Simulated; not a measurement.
Reactions of BF2H3Sn (`F[B](F)[SnH3]`).

Calculated with an electronic-structure code (gas phase, PBE0-D4/def2-TZVP geometries, no zero-point term in ΔE). CBS: MP2 limit from def2 TZ/QZ plus the TZ coupled-cluster correction, frozen cores. This one scheme is used for every species. DFT in def2-TZVPP. B3LYP here is the variant with VWN-RPA as its local correlation; programs differ in this. Elements past krypton have def2 core potentials. For Sn outer-core shells are correlated without core-valence functions, which leaves a few kJ/mol of doubt a bond. One conformer a species, not always the lowest.

| reaction | B2PLYP (kJ/mol) | CCSD/CBS(def2) (kJ/mol) | B3LYP-D4 (kJ/mol) |
| --- | --- | --- | --- |
| `F[B](F)[SnH3]` + HCl → `FB(F)Cl` + `[SnH4]` | -90 | -83 | -88 |
| `F[B](F)[SnH3]` + `C=CCCl` → `FB(F)Cl` + `C=C[CH2][SnH3]` | -131 | -132 | -129 |
| `F[B](F)[SnH3]` + `ClCC1CO1` → `FB(F)C1CO1` + `Cl[CH2][SnH3]` | -13 | -14 | -13 |
| `F[B](F)[SnH3]` + `C[CH2][AlH][SiH3]` → `[SiH3][AlH][SnH3]` + `CCB(F)F` | -82 | -86 | -81 |
| `F[B](F)[SnH3]` + `CC#N` → `N#CB(F)F` + `[CH3][SnH3]` | -29 | -30 | -24 |
| `F[B](F)[SnH3]` + `C[SiH](F)[SiH2]F` → `C[B](F)[SnH3]` + `F[SiH2][SiH](F)F` | 10 | 6 | 11 |
| `F[B](F)[SnH3]` + `NC(=O)[SiH3]` → `O=[C]([SiH3])[SnH3]` + `NB(F)F` | -58 | -62 | -60 |
| `F[B](F)[SnH3]` + CH₃SH → `C[S][SnH3]` + `FBF` | -70 | -73 | -71 |
| `F[B](F)[SnH3]` + `N=C(O)S` → `OB(F)F` + `N=[C](S)[SnH3]` | -135 | -143 | -134 |
| `F[B](F)[SnH3]` + `C[SiH2]F` → `C[SiH](F)[SnH3]` + `FBF` | -29 | -32 | -33 |

Task: Give the CCSD(T)/CBS values in the same order. (Best estimate.)

Result: Computed: -82, -133, -14, -83, -31, 7, -62, -73, -143, -32 kJ/mol.

Largest T1 diagnostic: 0.016, for `NC(=O)[SiH3]`.

Wall times of runs on species here (2 to 13 atoms): PBE0-D4/def2-TZVPP single point (29 runs), 0.2 to 5.5 s each on 2 to 4 threads; CCSD(T)/def2-TZVPP single point (29 runs), 0.25 s to 3 min each on 2 to 4 threads, plus one NVIDIA H100 GPU for one of the runs. They ran on various AMD EPYC, Arm Neoverse and Intel Xeon processors (where recorded). Some hosts and some GPUs were shared with other jobs. The program was a development build.
